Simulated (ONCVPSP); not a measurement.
# radium (Ra) ONCV: all-electron and pseudo phase curves

* Element: Ra
* Generator: ONCVPSP 4.0.1
* Type: optimised norm-conserving Vanderbilt (ONCV)
* Functional: LDA (Perdew-Zunger)
* Relativity: scalar-relativistic
* Frozen core: [Xe] 4f14 5d10
* Valence charge: 10
* Reference configuration: 6s2 6p6 7s2
* Partial waves: 6s+7s: rc 2.25 bohr, ncon 3, nbas 7, qcut 4.4 1/bohr, 2 projectors; 6p: rc 2.35 bohr, ncon 3, nbas 7, qcut 3.9 1/bohr, 3 projectors, debl 4 Ha; d scattering state at 0.06 Ha: rc 2.50 bohr, ncon 4, nbas 9, qcut 3.8 1/bohr, 2 projectors, debl 3.3 Ha
* Local potential: polynomial inside 1.85 bohr (lpopt 5, dvloc0 0 Ha)
* Core correction: Teter function, fcfact 4.25, rcfact 1.5

In the d channel the program set the typed energies aside and used 0.050, 3.350 Ha.

The phase is arctan(r·R′/R) of the radial function R(r), unwrapped; energies in Ha, scanned from -3 to 5 Ha. A pole is an energy at which the radial function vanishes at the test radius. The pseudo phase is shifted by a multiple of π to meet the all-electron one at the reference energy, and phase errors are pseudo minus all-electron; the curves can meet again beyond the range given. Levels narrower than the energy grid can be missing from the lists of poles.

| channel | radius (bohr) | reference energy (Ha) | poles, all-electron | poles, pseudo | unbroken range about the reference energy with phases within 0.05 rad | phase error 1 Ha above the reference energy (rad) |
| --- | --- | --- | --- | --- | --- | --- |
| s | 2.28 | -0.13 | -0.76, 4.93 | -0.76, 1.44, 4.92 | below 1.1 | -0.008 |
| p | 2.38 | -0.61 | 0.23 | 0.23 | the whole range | -0.000 |
| d | 2.54 | 0.05 | -2.53, 1.43 | 1.41 | -2.4 to 4.9 | -0.003 |

Note: no bound ghost flagged; GHOST(+) flagged for s at 40.0 eV, p at 247.7 eV.

Phases in the s channel:

```
E (Ha)  all-electron  pseudo
 -2.98         1.242   1.241
 -2.76         1.200   1.200
 -2.54         1.139   1.139
 -2.32         1.041   1.041
 -2.10         0.856   0.855
 -1.88         0.425   0.425
 -1.66        -0.456  -0.456
 -1.44        -1.089  -1.089
 -1.22        -1.351  -1.351
 -1.00        -1.483  -1.483
 -0.78        -1.566  -1.566
 -0.56        -1.626  -1.626
 -0.34        -1.677  -1.677
 -0.12        -1.725  -1.725
  0.10        -1.775  -1.775
  0.32        -1.832  -1.833
  0.54        -1.906  -1.907
  0.76        -2.008  -2.012
  0.98        -2.169  -2.186
  1.20        -2.450  -2.546
  1.42        -2.950  -4.295
  1.64        -3.566  -6.350
  1.86        -3.986  -7.000
  2.08        -4.216  -7.300
  2.30        -4.349  -7.458
  2.52        -4.434  -7.555
  2.74        -4.493  -7.620
  2.96        -4.537  -7.668
  3.18        -4.571  -7.704
  3.40        -4.598  -7.733
  3.62        -4.621  -7.757
  3.84        -4.640  -7.778
  4.06        -4.657  -7.796
  4.28        -4.673  -7.812
  4.50        -4.687  -7.827
  4.72        -4.700  -7.841
  4.94        -4.713  -7.855
```

Cost: the ONCVPSP run behind this needed 5.3 s (wall time) on one thread (processor not recorded).
